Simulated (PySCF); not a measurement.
Species: C4H11GeN.
Cartesian coordinates in Å at the PBE0-D3(BJ)/def2-SVP level; atoms count from 1:
```
atom  x, y, z in Å
Ge1    2.5839   -0.0296   -0.4194
N2     1.1233    1.0516   -0.1251
C3    -0.0838    0.4931    0.4275
C4    -1.3761    1.3248    0.3072
C5    -2.1338    0.0167    0.0180
C6    -0.7875   -0.6207   -0.3724
H7     3.7226    0.8998   -0.8721
H8     3.0288   -0.8213    0.8379
H9     2.2229   -1.0347   -1.5260
H10    1.3732    1.9259    0.3313
H11    0.0277    0.1560    1.4811
H12   -1.3156    1.9610   -0.5893
H13   -1.6842    1.9384    1.1677
H14   -2.9291    0.0398   -0.7409
H15   -2.5454   -0.4294    0.9363
H16   -0.5814   -0.4902   -1.4462
H17   -0.5966   -1.6685   -0.0944
```

Level: PBE0/pcSseg-1 and CAM-B3LYP/def2-SVPD in PySCF, non-relativistic, on one gas-phase PBE0-D3(BJ)/def2-SVP geometry that isn't relaxed in the solvent. The solvent is an IEF-PCM continuum (Bondi radii, 1.10 Å for H, scaled by 1.2). Only the electrostatic response of the medium enters. Spin–orbit coupling is left out although an atom past zinc is present.

Gas phase at PBE0/pcSseg-1: HOMO -6.55 eV, LUMO 0.85 eV, dipole 0.80 D.

**Question.** What does the continuum do to the energy, the frontier levels and the dipole at PBE0/pcSseg-1 in acetone and dimethylsulfoxide?

**Answer.** 
| solvent | ε | E(solvent) − E(gas) (kcal/mol) | polarisation term (kcal/mol) | distortion of the solute (kcal/mol) | HOMO (eV) | LUMO (eV) | dipole (D) |
| --- | --- | --- | --- | --- | --- | --- | --- |
| acetone | 20.49 | -2.18 | -2.38 | 0.20 | -6.54 | 0.97 | 1.10 |
| dimethylsulfoxide | 46.83 | -2.29 | -2.53 | 0.24 | -6.54 | 0.97 | 1.13 |

Polarisation term: ½ Σ q·V over the induced surface charges. Distortion: the rise of the solute's own energy as its density leaves the gas-phase optimum. From acetone to dimethylsulfoxide the lowering changes by a factor 1.05, Onsager's factor (ε − 1)/(2ε + 1) by 1.04 and ε itself by 2.3.

**Question.** Give the dipole vector in the frame of the coordinates (D, pointing from negative to positive charge), gas and dimethylsulfoxide.

**Answer.** Gas (-0.17, 0.27, 0.73), solvent (-0.14, 0.31, 1.07). Its length changes by +41 % and its direction by 7°.

**Question.** Which Hirshfeld charges (PBE0/pcSseg-1) respond most in acetone (means over atoms taken as equivalent)?

**Answer.** 
| atoms | environment | gas (e) | solvent (e) | change |
| --- | --- | --- | --- | --- |
| H10 | N–H hydrogen | +0.105 | +0.113 | +0.008 |
| N2 | nitrogen bonded to C, Ge and H | -0.249 | -0.256 | -0.007 |
| H11 | methine hydrogen | +0.022 | +0.026 | +0.004 |
| H12/H16 | methylene hydrogen | +0.036 | +0.034 | -0.002 |
| H13/H17 | methylene hydrogen | +0.034 | +0.036 | +0.002 |
| H15 | methylene hydrogen | +0.037 | +0.040 | +0.003 |
| C5 | four-membered-ring carbon | -0.069 | -0.070 | -0.001 |
| C4/C6 | four-membered-ring carbon | -0.077 | -0.079 | -0.002 |
| H7/H8/H9 | Ge–H hydrogen | -0.074 | -0.075 | -0.001 |
| Ge1 | germanium bonded to N and 3 H | +0.341 | +0.340 | -0.001 |
| H14 | methylene hydrogen | +0.037 | +0.038 | +0.001 |
| C3 | sp3 carbon bound to nitrogen | +0.012 | +0.012 | 0.000 |

Gas phase at CAM-B3LYP/def2-SVPD: HOMO -7.97 eV, LUMO 1.05 eV, dipole 0.77 D.

**Question.** What does the continuum do to the energy, the frontier levels and the dipole at CAM-B3LYP/def2-SVPD in acetone?

**Answer.** 
| solvent | ε | E(solvent) − E(gas) (kcal/mol) | polarisation term (kcal/mol) | distortion of the solute (kcal/mol) | HOMO (eV) | LUMO (eV) | dipole (D) |
| --- | --- | --- | --- | --- | --- | --- | --- |
| acetone | 20.49 | -2.12 | -2.40 | 0.28 | -7.93 | 1.14 | 1.14 |

**Question.** How does the static polarisability (CAM-B3LYP/def2-SVPD, frozen core, with the continuum's full static response) change?

**Answer.** 
| medium | isotropic (au) | principal values (au) | ⟨r²⟩ of the electrons (bohr²) |
| --- | --- | --- | --- |
| gas | 85.7 | 75.4, 80.9, 100.6 | 1226.8 |
| acetone | 114.9 | 107.7, 111.9, 125.0 | 1226.5 |

The isotropic value in acetone is 1.34 times the gas-phase one; no cavity-field correction is applied. ⟨r²⟩ is taken about the centre of nuclear charge.

Wall times with 17 atoms in the input: PBE0/pcSseg-1 NMR shielding (3 runs), 39 to 48 s each; TDDFT CAM-B3LYP/def2-SVPD (2 runs), 63 s to 2.7 min each. They ran on one thread of Intel Xeon at 2.7 GHz. Each time covers all that its run computed. The hosts were shared with other jobs.
